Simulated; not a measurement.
Ideal-gas functions of `O[CH](F)[GeH3]` at 298.15 K and 1 bar, from a frequency run at PBE0-D4/def2-TZVP.

Molar mass 124.66 g/mol, point group C1 (symmetry number 1), electronic degeneracy 1, moments of inertia 57.674, 185.281, 226.84 u Å². Harmonic wavenumbers (cm⁻¹, unscaled): 98, 208, 259, 366, 468, 558, 574, 693, 810, 873, 879, 1007, 1151, 1205, 1350, 1418, 2163, 2171, 2185, 3022, 3812.

Use S(trans) = R[1.5 ln M + 2.5 ln T − 1.1517]; rotational temperatures θ = 24.2544 K / I; S(rot) = R[ln(√π/σ · √(T³/θAθBθC)) + 1.5]; for each mode x = 1.438777 ν̃/T, S = R[x/(eˣ − 1) − ln(1 − e⁻ˣ)] and H = RT x/(eˣ − 1); 1 cm⁻¹ = 0.0119627 kJ/mol; R = 8.31446 J/(mol·K).

**Question.** By hand: the entropy, in J/(mol·K).

**Answer.** Translation 169.0. Rotation: θ = 0.4205, 0.1309, 0.1069 K, giving 109.6. Vibration, mode by mode: 14.62, 8.62, 6.98, 4.59, 3.11, 2.21, 2.08, 1.32, 0.83, 0.65, 0.64, 0.38, 0.21, 0.17, 0.09, 0.07, 0.00, 0.00, 0.00, 0.00, 0.00, in all 46.6. Electronic 0.0. Sum 325.2 J/(mol·K).

**Question.** By hand: H − E and G − E in kJ/mol, counted from the electronic energy.

**Answer.** Zero-point energy ½ × 25270 × 0.0119627 = 151.1; thermal vibration 8.2; translation, rotation and pV give 4 RT = 9.9. H − E = 169.2 kJ/mol, and G − E = 169.2 − 298.15 × 325.2/1000 = 72.2 kJ/mol.

Vibration gives 14 % of the entropy, 14.6 J/(mol·K) of it from the mode under 150 cm⁻¹: soft modes count most, and the harmonic formula is weakest for them. The sum counts one conformer and one mirror image; others add a mixing term.

Wall times of runs on this molecule (9 atoms): PBE0-D4/def2-TZVP relaxation, 13 s; PBE0-D4/def2-TZVP vibrational analysis, 46 s. They ran on 4 threads of Intel Xeon 6975P-C. The hosts were shared with other jobs. The program was a development build.
